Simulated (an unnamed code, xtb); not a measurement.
PBE against PBE0 for C2H9NSi (SMILES CCN[SiH3]), multiplicity 1. Each level is taken at its own relaxed geometries (xtb for GFN2-xTB; the unnamed code for the rest; where no basis is named, def2-TZVP; DFT functionals carry a dispersion term only where D3 is named).

The structure compared is the lowest at PBE0 among those that both levels reach and that pass the checks made (modes over 15 cm⁻¹, clear bonding, no singlet with degenerate open orbitals and, where defined, T1 under 0.022 for singlets or 0.03 for open shells and <S²> within 0.1 of the pure value). Its geometry at PBE:

```xyz
13

C      1.9805    -0.0476    -0.1631
C      0.6060    -0.3451     0.4288
N     -0.4728    -0.0123    -0.5004
Si    -2.0790     0.3820     0.0138
H      2.7782    -0.2925     0.5538
H      2.0658     1.0136    -0.4362
H      2.1543    -0.6467    -1.0709
H      0.5672    -1.4044     0.7533
H      0.4598     0.2593     1.3399
H     -0.3769    -0.4797    -1.4000
H     -2.8308    -0.7154     0.7203
H     -1.9985     1.5319     0.9690
H     -2.8539     0.7571    -1.2083
```
Charge 0, spin multiplicity 1.

```json
[
 {"quantity": "CCN[SiH3] (C1) above CCN[SiH3] (C1) [another conformation, C–C–N–Si torsions 48° against 152°] (kcal/mol)", "GFN2-xTB": "1.2", "PBE": "1.2", "PBE0": "?"},
 {"quantity": "CCN[SiH3] (C1) above CCN[SiH3] (C1) [another conformation, C–C–N–Si torsions 94° against 152°] (kcal/mol)", "GFN2-xTB": "-0.7", "PBE": "0.3", "PBE0": "?"},
 {"quantity": "mean C–C bond (Å)", "GFN2-xTB": "1.525", "PBE": "1.526", "PBE0": "?"},
 {"quantity": "mean C–H bond (Å)", "GFN2-xTB": "1.091", "PBE": "1.102", "PBE0": "?"},
 {"quantity": "mean N–C bond (Å)", "GFN2-xTB": "1.443", "PBE": "1.462", "PBE0": "?"},
 {"quantity": "mean N–H bond (Å)", "GFN2-xTB": "1.009", "PBE": "1.018", "PBE0": "?"},
 {"quantity": "mean N–Si bond (Å)", "GFN2-xTB": "1.715", "PBE": "1.732", "PBE0": "?"},
 {"quantity": "mean Si–H bond (Å)", "GFN2-xTB": "1.466", "PBE": "1.499", "PBE0": "?"},
 {"quantity": "highest mode (cm⁻¹)", "GFN2-xTB": "3444", "PBE": "3484", "PBE0": "3612"},
 {"quantity": "harmonic zero-point energy (kcal/mol)", "GFN2-xTB": "65.73", "PBE": "65.38", "PBE0": "67.46"}
]
```

Problem. Estimate the withheld PBE0 values from the levels shown.

Solution. 
- CCN[SiH3] (C1) above CCN[SiH3] (C1) [another conformation, C–C–N–Si torsions 48° against 152°] (kcal/mol), PBE0: 1.2
- CCN[SiH3] (C1) above CCN[SiH3] (C1) [another conformation, C–C–N–Si torsions 94° against 152°] (kcal/mol), PBE0: 0.3
- mean C–C bond (Å), PBE0: 1.517
- mean C–H bond (Å), PBE0: 1.095
- mean N–C bond (Å), PBE0: 1.450
- mean N–H bond (Å), PBE0: 1.009
- mean N–Si bond (Å), PBE0: 1.716
- mean Si–H bond (Å), PBE0: 1.490

PBE − PBE0: CCN[SiH3] (C1) above CCN[SiH3] (C1) [another conformation, C–C–N–Si torsions 48° against 152°] (kcal/mol) +0.1; CCN[SiH3] (C1) above CCN[SiH3] (C1) [another conformation, C–C–N–Si torsions 94° against 152°] (kcal/mol) 0.0; mean C–C bond (Å) +0.009; mean C–H bond (Å) +0.008; mean N–C bond (Å) +0.012; mean N–H bond (Å) +0.010; mean N–Si bond (Å) +0.016; mean Si–H bond (Å) +0.009; highest mode (cm⁻¹) -128; harmonic zero-point energy (kcal/mol) -2.08.

Energy differences are electronic, without zero-point terms. The ab initio and DFT runs are restricted. Only some starts were tried; other isomers or loose complexes may lie lower. Modes are matched by rank, not by symmetry. 

PBE0 is itself an approximate functional, so these are differences between two approximations. Differences are taken before rounding.
Bonds are judged by distance (1.2 times the sum of covalent radii, 1.32 for bridging hydrogen, 1.5 where pieces are held stiffly; atoms across a flat four-ring of two O, N, S or halogen bridges, and doubly bridged s-block atoms, are not joined).
